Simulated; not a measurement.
Pulling on the Sn1–H2 bond in H2Sn (SMILES [SnH2]) (multiplicity 1 held, fragments rigid). Energies count from the point at 1.780 Å.
Geometry at that point (charge 0, multiplicity 1):
```xyz
3

Sn     0.0066    -0.0006     0.0477
H     -0.1750    -1.2509    -1.2068
H     -0.1544     1.2789    -1.1799
```

R- and RO- levels are restricted; in cc, def2 and unpolarised 6-31G sets they are followed outwards from rest. U- levels take the lowest unrestricted solution at each point, which mixes spins at long bonds. Active spaces are followed from a long bond inwards. Levels need not reach the same state.

Correlated levels freeze the cores. Filled d and f shells under p-block atoms count as core.

Run with an electronic-structure code (Gaussian orbitals).  In def2 rows elements past Kr take small-core potentials, without spin–orbit coupling.

```tsv
level	energy at R = 5.697 Å (kJ/mol)
R-B3LYP/def2-TZVPP	404.0
U-B3LYP/def2-TZVPP	277.6
R-SCS-MP2/def2-TZVPP	[?]
U-SCS-MP2/def2-TZVPP	[?]
R-CCSD/def2-TZVPP	303.5
U-CCSD/def2-TZVPP	270.9
U-CCSD(T)/def2-TZVPP	272.6
R-CCSDT/def2-TZVPP	275.2
FIC-MRCISD+Q on CASSCF(2,2)/def2-TZVPP	274.2
```

At this length R-CCSD ends too high (303.5 kJ/mol, against 274.2 from FIC-MRCISD+Q), which is a failure of the method on a closed-shell reference and not the bond's true energy.

Question: Complete the blanks.

Answer: 
- R-SCS-MP2/def2-TZVPP, energy at R = 5.697 Å (kJ/mol): 360.9
- U-SCS-MP2/def2-TZVPP, energy at R = 5.697 Å (kJ/mol): 261.2

Doubts at one or more of the structures used: a restricted determinant that unrestricted orbitals would lower (R-B3LYP/def2-TZVPP, R-SCS-MP2/def2-TZVPP, R-CCSD/def2-TZVPP, R-CCSDT/def2-TZVPP); a spin-contaminated determinant (U-B3LYP/def2-TZVPP, U-SCS-MP2/def2-TZVPP, U-CCSD/def2-TZVPP, U-CCSD(T)/def2-TZVPP); other coupled-cluster roots lie near (R-CCSD/def2-TZVPP, R-CCSDT/def2-TZVPP); T1 above 0.05 (R-CCSD/def2-TZVPP, U-CCSD/def2-TZVPP, U-CCSD(T)/def2-TZVPP, R-CCSDT/def2-TZVPP).

The program is a code for electronic structure.
